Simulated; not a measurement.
Valence configurations of U (all share [Rn]). Method: Dirac Kohn-Sham, PBE, spin-unpolarised, spherical densities, point nucleus; open shells are shared between the two j in proportion to 2j + 1; computed with a radial shooting solver on a logarithmic mesh with Libxc functionals. Energies are relative to 5f3 6d1 7s2; eigenvalues in eV.

\begin{tabular}{lrrrrrr}
valence & E (eV) & e(5f5/2) & e(5f7/2) & e(6d3/2) & e(6d5/2) & e(7p1/2) \\ \hline
5f3 6d1 7s2 & 0.000 & -3.698 & -2.868 & -2.635 & -2.145 & - \\
5f2 6d2 7s2 & 1.954 & -6.711 & -5.797 & -3.472 & -2.871 & - \\
5f5 6d1 & 5.966 & -0.875 & -0.210 & -2.395 & -2.044 & - \\
5f4 7s2 & 0.047 & -1.193 & -0.454 & - & - & - \\
5f3 6d1 7s1 7p1 & 3.125 & -5.020 & -4.185 & -3.692 & -3.156 & -2.269 \\
5f3 7s2 7p1 & 1.523 & -6.033 & -5.189 & - & - & -2.499 \\
5f3 6d2 7s1 & 1.968 & -2.917 & -2.096 & -2.171 & -1.720 & - \\
5f5.5 7p0.5 & 7.093 & -0.762 & -0.138 & - & - & -2.260 \\
\end{tabular}

NIST lists [Rn] 5f3 6d1 7s2 as the ground configuration; this level of theory agrees among the configurations tried. The energies are those of spherical spin-averaged densities, not of single terms. No valid solution was reached for [Rn] 5f4.5 6d1 7p0.5; [Rn] 5f4 6d2.

Run times: 10 timed runs behind this (2 unconverged or failed) lasted 0.17 to 2 s of wall time each (median 0.22 s), on one thread (processor not recorded).
